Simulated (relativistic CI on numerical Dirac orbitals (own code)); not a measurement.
Electric-dipole transitions in Rf LXIX

Calculated at this level of theory: Dirac-Coulomb-Breit CI, separate exchange-only KLI orbitals for each configuration, a model potential for QED, unscaled Slater integrals (own radial code, finite nucleus).

Configuration list (outside the closed core [Ar] 3d10): 4s2.4p6, 4s2.4p5.4d, 4s2.4p5.4f, 4s.4p6.4d, 4s.4p6.4f, 4s2.4p5.5s, 4p6.4d.4f, 4p6.4d2, 4p5.4d3, 4p5.4d2.4f, 4p5.4d2.5s, 4p6.4f2, 4p5.4d.4f2, 4p5.4f3, 4p5.4f2.5s. Double excitations out of closed p, d and f shells are left out; levels of such configurations are missing from the list, as are those of other unlisted configurations, and high levels can miss mixing partners.

```csv
λ vac (Å),Lower,Upper,A (s⁻¹),gf,Branching (%)
7.4753,4s2.4p6 1S_0 [1],4s2.4p5.5s 1P°_1 [35],3.43e+13,8.62e-01,99.9
13.782,4s2.4p6 1S_0 [1],4s2.4p5.4d 3D°_1 [19],2.35e+13,2.01e+00,100.0
15.013,4s2.4p5.4d 1D°_2 [7],4s.4p6.4d 1D_2 [25],9.33e+12,1.58e+00,40.2
15.144,4s2.4p5.4d 3F°_3 [4],4s.4p6.4d 3D_2 [23],1.60e+13,2.75e+00,67.5
15.148,4s2.4p5.4f 1F_3 [15],4s.4p6.4f 1F°_3 [33],8.38e+12,2.02e+00,35.3
15.169,4s2.4p5.4f 3G_5 [14],4s.4p6.4f 3F°_4 [32],1.47e+13,4.55e+00,60.8
15.171,4s2.4p5.4d 3D°_3 [8],4s.4p6.4d 1D_2 [25],7.17e+12,1.24e+00,30.9
15.173,4s2.4p5.4f 3G_4 [11],4s.4p6.4f 3F°_3 [31],1.51e+13,3.65e+00,61.0
15.187,4s2.4p5.4d 3F°_4 [6],4s.4p6.4d 3D_3 [24],1.43e+13,3.46e+00,62.5
15.192,4s2.4p5.4d 3D°_2 [5],4s.4p6.4d 3D_2 [23],6.02e+12,1.04e+00,25.4
15.209,4s2.4p5.4d 3P°_1 [3],4s.4p6.4d 3D_1 [22],1.02e+13,1.07e+00,41.5
15.246,4s2.4p5.4f 3D_2 [12],4s.4p6.4f 3F°_2 [30],8.04e+12,1.40e+00,33.6
15.258,4s2.4p5.4f 3F_4 [16],4s.4p6.4f 1F°_3 [33],6.20e+12,1.51e+00,26.1
15.271,4s2.4p5.4f 1D_2 [17],4s.4p6.4f 1F°_3 [33],7.53e+12,1.84e+00,31.7
15.278,4s2.4p5.4f 3F_3 [13],4s.4p6.4f 3F°_3 [31],6.07e+12,1.49e+00,24.5
15.299,4s2.4p5.4d 3D°_2 [5],4s.4p6.4d 3D_1 [22],9.61e+12,1.01e+00,38.9
15.379,4s2.4p5.4f 3F_4 [16],4s.4p6.4f 3F°_4 [32],6.37e+12,2.03e+00,26.4
15.428,4s2.4p5.4d 3D°_3 [8],4s.4p6.4d 3D_3 [24],6.31e+12,1.58e+00,27.6
15.727,4s2.4p5.4d 1P°_1 [9],4s.4p6.4d 1D_2 [25],6.26e+12,1.16e+00,26.9
26.991,4p6.4d2 3F_2 [36],4p6.4d.4f 3G°_3 [76],4.26e+12,3.26e+00,n/a
27.389,4p6.4d2 3F_3 [40],4p6.4d.4f 3G°_4 [116],2.99e+12,3.03e+00,n/a
28.016,4p6.4d2 1G_4 [42],4p6.4d.4f 1H°_5 [115],3.97e+12,5.14e+00,n/a
28.548,4s2.4p5.4d 3D°_2 [5],4s2.4p5.4f 3F_3 [13],1.26e+12,1.08e+00,76.6
28.750,4s2.4p5.4d 3F°_3 [4],4s2.4p5.4f 3G_4 [11],1.53e+12,1.70e+00,97.0
29.398,4s2.4p6 1S_0 [1],4s2.4p5.4d 1P°_1 [9],4.04e+12,1.57e+00,100.0
29.541,4p6.4d2 1G_4 [42],4p5.4d3 1F°_3 [114],3.53e+12,3.23e+00,n/a
29.848,4p6.4d2 3F_4 [44],4p5.4d3 3F°_4 [135],4.08e+12,4.91e+00,n/a
34.819,4s2.4p5.4d 1D°_2 [7],4s2.4p5.4f 1F_3 [15],7.68e+11,9.78e-01,84.6
34.920,4s2.4p5.4d 3F°_4 [6],4s2.4p5.4f 3G_5 [14],9.21e+11,1.85e+00,100.0
35.081,4s2.4p5.4d 3D°_3 [8],4s2.4p5.4f 3F_4 [16],8.35e+11,1.39e+00,87.6
```

Terms are leading LS components. Brackets give the number of a level in order of energy, since labels repeat. The list gives strong lines, with weight on those to low levels, without lines whose two gauges differ by over a factor of 2.5, among the lowest 200 of 1757 levels, so that lines to higher ones, which can be the strongest, are missing. Levels whose partners in the same complex of configurations lie outside the list can be far off, and so can their lines. Rates are taken at the computed energies, electric ones in the length gauge.

At this charge energies of transitions that change n are usually good to better than 1 %, and those within a shell (Δn = 0) to a few per cent.

Problem. From the table, what is the radiative lifetime of 4s.4p6.4d 1D_2?

Solution. The listed rates from this level add up to about 2.28e+13 s⁻¹, 98 % of its decay; with all channels τ = 4.30e-14 s.

LS names give the leading component of a level, which can be under half, so a name can repeat, a term be missing and a line seem to break the LS rules.

Time and hardware: the run behind this took 2.4 s of wall time on one thread of AMD EPYC 7R43 (Zen 3). The host was shared with other jobs.
